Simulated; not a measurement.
The multiplicity was assumed; other spin states weren't computed. def2 core potentials replace the inner electrons of Nb, W.

Cartesian coordinates (Å):
```xyz
29

Nb     1.5579     0.2485    -0.0808
W     -0.7608     2.5842     0.0512
W     -0.5980     0.1952     2.4204
W     -3.1153     0.1742     0.1688
W     -0.6930    -2.1764     0.0310
W     -0.8527     0.2119    -2.3384
O      1.1374     2.1567    -0.0519
O      1.2466     0.2158     1.8750
O      1.1669    -1.7072    -0.0669
O      1.0394     0.2290    -1.9925
O     -0.6585     2.0848     1.9301
O     -2.6311     2.0602     0.1494
O     -0.8598     2.0978    -1.8314
O     -2.5102     0.1848     2.0094
O     -0.6284    -1.6878     1.9182
O     -2.5895    -1.6849     0.1342
O     -2.7103     0.1976    -1.7256
O     -0.8301    -1.6748    -1.8490
O      3.4600     0.0296    -0.1846
C      4.3878    -1.0086    -0.2458
H      3.8784    -1.9999    -0.2158
H      5.1000    -0.9542     0.6118
H      4.9859    -0.9507    -1.1862
O     -0.8081     4.3157     0.0598
O     -0.5414     0.1895     4.1522
O     -4.8429     0.1535     0.2612
O     -0.7059    -3.9091     0.0257
O     -0.9810     0.2183    -4.0663
O     -0.6432     0.2063     0.0366
```
Charge -2, spin multiplicity 1.

Question: Estimate the total energy and HOMO that PBE0-D3(BJ)/def2-SVP // PBE-D3(BJ)/def2-SVP returns for this input.

Answer: 
The total energy is -1860.4709 Ha and the HOMO comes out as -2.31 eV.
